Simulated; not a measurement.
Rn21+, configuration [Kr] 4d10 4f14 5s2 5p3.

Calculated with a radial shooting solver on a logarithmic mesh with Libxc functionals: scalar-relativistic Kohn-Sham, SCAN, spin-polarised, spherical densities, finite nucleus; open shells are filled with parallel spins first (spin-orbit coupling, left out, can overturn this in heavy ions); meta-GGA in the generalised Kohn-Sham scheme; Fermi nuclear charge, rms radius 5.6915 fm.

Energy parts (Ry):
part                        energy
total                  -46768.9319
kinetic                 53640.4666
electron-nucleus      -114924.9764
Hartree                 15320.1611
exchange-correlation     -804.5832

Orbitals (lengths in bohr, moments of r in powers of bohr; <r^-3> diverges for s and p1/2):
orbital  occ.  eigenvalue (Ry)      <r>  <r^-3>      <r^2>       <r^4>
1s up       1        -7289.152  0.01504       -  0.0003153   2.786e-07
1s down     1        -7289.095  0.01504       -  0.0003153   2.786e-07
2s up       1        -1360.025  0.06322       -   0.004747  0.00003929
2s down     1        -1359.989  0.06321       -   0.004747  0.00003929
2p up       3        -1158.975  0.05798   35880   0.004116  0.00003374
2p down     3        -1158.920  0.05798   35880   0.004116  0.00003374
3s up       1        -361.7439   0.1629       -    0.03038    0.001392
3s down     1        -361.7023   0.1629       -    0.03038    0.001391
3p up       3        -304.5899   0.1657    8501    0.03188    0.001592
3p down     3        -304.5404   0.1657    8499    0.03187    0.001591
3d up       5        -249.7200   0.1505   997.1    0.02647    0.001225
3d down     5        -249.6632   0.1505   997.0    0.02647    0.001224
4s up       1        -113.5229   0.3549       -     0.1420     0.02882
4s down     1        -113.4634   0.3551       -     0.1421     0.02883
4p up       3        -94.62413   0.3787    2174     0.1627     0.03862
4p down     3        -94.57433   0.3787    2169     0.1626     0.03848
4d up       5        -73.78836   0.3940   230.9     0.1785     0.04901
4d down     5        -73.71164   0.3935   231.0     0.1779     0.04853
4f up       7        -51.17063   0.3952   50.21     0.1829     0.05922
4f down     7        -51.05532   0.3938   50.44     0.1813     0.05791
5s up       1        -47.75512   0.7189       -     0.5742      0.4484
5s down     1        -47.10611   0.7152       -     0.5689      0.4413
5p up       3        -41.41949   0.7786   586.3     0.6752      0.6225

The highest occupied level is 5p up at -563.54 eV. Spin moment in Bohr magnetons: 3. Summed over all electrons, <r^2> = 9.312 bohr^2, which gives a Langevin (diamagnetic) susceptibility term of -7.38 x 10^-6 cm^3/mol. For comparison, the ionisation energy in NIST's Atomic Spectra Database is 580 eV (theoretical). In exact Kohn-Sham theory the highest level is minus the ionisation energy, but local and semilocal functionals leave it too shallow, through self-interaction and a potential that decays too fast; potentials with the right tail come closer. The spin density at the nucleus is -33.07 e/bohr^3 (1s -10.23, 2s 4.52, 3s 22.28, 4s 44.28, 5s -93.92).

Empty levels of this run are not shown, since the potential may be unsettled where no density lies.

Time and hardware: the calculation behind this needed 0.25 s on one thread (processor not recorded).
